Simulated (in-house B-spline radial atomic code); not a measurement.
Configurations of Np3+, with energies counted from [Rn] (5f5/2)4. Method: Dirac-Hartree-Fock, average of each configuration as written, Fermi nucleus of rms radius 5.74355 fm. Calculated with an all-electron radial atomic-structure program (B-spline basis). Energies include first-order Breit, QED and recoil terms.

Occupations are held fixed; configurations that lie above the ionisation limit could autoionise.

```tsv
configuration	E - E(ref) (eV)	highest orbital	its <r> (bohr)
[Rn] (5f5/2)1 (5f7/2)3	3.687	5f7/2	1.343
[Rn] (5f5/2)2 (5f7/2)1 (6d3/2)1	5.5627	6d3/2	2.408
[Rn] (5f5/2)3 (10f7/2)1	28.726	10f7/2	23.57
[Xe] 4f14 (5d3/2)3 (5d5/2)6 (5f5/2)4 6s2 6p6 (6g9/2)1	139.45	6g9/2	10.87
[Xe] 4f14 (5d3/2)3 (5d5/2)6 (5f5/2)1 (5f7/2)3 6s2 6p6 (10g7/2)1	143.89	10g7/2	34.73
[Xe] (4f5/2)6 (4f7/2)7 5d10 (5f5/2)4 6s2 6p6 (6g9/2)1	427.66	6g9/2	10.88
```

Question: Order these further configurations by energy, lowest first.
A. [Rn] (5f5/2)3 (6g9/2)1
B. [Xe] (4f5/2)5 (4f7/2)8 5d10 (5f7/2)4 6s2 6p6 10s1
C. [Xe] 4f14 5d10 (5f5/2)3 (5f7/2)1 6s2 (6p1/2)2 (6p3/2)3 (9g9/2)1
D. [Rn] (5f5/2)3 (5f7/2)1
E. [Xe] 4f14 5d10 (5f5/2)3 (5f7/2)1 6s2 (6p1/2)2 (6p3/2)3 7s1

Answer: D (1.7531 eV), E (24.388 eV), A (25.906 eV), C (47.597 eV), B (443.79 eV).

Question: How far above the reference does [Rn] (5f5/2)2 (5f7/2)2 lie?

Answer: 2.9831 eV; its least bound orbital is 5f7/2 with <r> = 1.348 bohr.

Cost: 13 timed runs behind this took 1.9 to 7.3 s of wall time each (median 2 s), on one thread (processor not recorded).
